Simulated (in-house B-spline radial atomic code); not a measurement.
Configurations of Cf, with energies counted from [Rn] 5f10 7s2. Level of theory: Dirac-Hartree-Fock, average of configuration, Fermi nucleus of rms radius 5.84348 fm; calculated with an all-electron radial atomic-structure program (B-spline basis). Energies include first-order Breit, QED and recoil terms.

Occupations are held fixed; configurations that lie above the ionisation limit could autoionise.

```json
{"configuration": "[Rn] 5f10 7s1 8p1", "E - E(ref) (eV)": "3.8728", "highest orbital": "8p3/2", "its <r> (bohr)": "15.27"}
{"configuration": "[Rn] 5f10 7s1 8d1", "E - E(ref) (eV)": "4.5005", "highest orbital": "8d5/2", "its <r> (bohr)": "26.63"}
{"configuration": "[Rn] 5f10 7s1 9d1", "E - E(ref) (eV)": "4.7325", "highest orbital": "9d5/2", "its <r> (bohr)": "41.52"}
{"configuration": "[Rn] 5f9 7s2 9d1", "E - E(ref) (eV)": "6.2419", "highest orbital": "9d5/2", "its <r> (bohr)": "39.12"}
{"configuration": "[Xe] 4f14 5d10 5f10 6s2 6p5 6d1 7s2", "E - E(ref) (eV)": "25.795", "highest orbital": "6d5/2", "its <r> (bohr)": "3.294"}
{"configuration": "[Xe] 4f14 5d10 5f10 6s2 6p5 7s2 10s1", "E - E(ref) (eV)": "29.111", "highest orbital": "10s1/2", "its <r> (bohr)": "31.83"}
{"configuration": "[Xe] 4f14 5d10 5f10 5g1 6s2 6p5 7s2", "E - E(ref) (eV)": "29.212", "highest orbital": "5g9/2", "its <r> (bohr)": "27.5"}
{"configuration": "[Xe] 4f14 5d10 5f10 6s2 6p5 7s2 10d1", "E - E(ref) (eV)": "29.413", "highest orbital": "10d5/2", "its <r> (bohr)": "56.86"}
{"configuration": "[Xe] 4f14 5d10 5f10 6s2 6p5 7s2 7g1", "E - E(ref) (eV)": "29.479", "highest orbital": "7g9/2", "its <r> (bohr)": "63.49"}
{"configuration": "[Xe] 4f14 5d9 5f10 6s2 6p6 7s2 7p1", "E - E(ref) (eV)": "134.32", "highest orbital": "7p3/2", "its <r> (bohr)": "5.691"}
```

(1) Order these further configurations by energy, lowest first.
A. [Rn] 5f9 7s2 11s1
B. [Xe] 4f14 5d9 5f10 6s2 6p6 7s2 11p1
C. [Rn] 5f9 7s2 10p1
D. [Xe] 4f14 5d10 5f10 6s2 6p5 7s2 11s1
E. [Rn] 5f9 7s2 8s1

(2) How far above the reference does [Rn] 5f9 6d1 7s2 lie?

(3) How far above the reference does [Xe] 4f14 5d10 5f10 6s2 6p5 7s2 9s1 lie?

(4) How far above the reference does [Xe] 4f14 5d9 5f10 6s2 6p6 7s2 11s1 lie?

## Answers

(1) E (4.6262 eV), C (6.2163 eV), A (6.296 eV), D (29.322 eV), B (137.65 eV).

(2) 2.5599 eV; its least bound orbital is 6d5/2 with <r> = 3.179 bohr.

(3) 28.695 eV; its least bound orbital is 9s1/2 with <r> = 19.5 bohr.

(4) 137.58 eV; its least bound orbital is 11s1/2 with <r> = 47 bohr.

Timing: 21 timed runs behind this needed 1.4 to 7.7 s of wall time each (median 5.9 s), on one thread (processor not recorded).
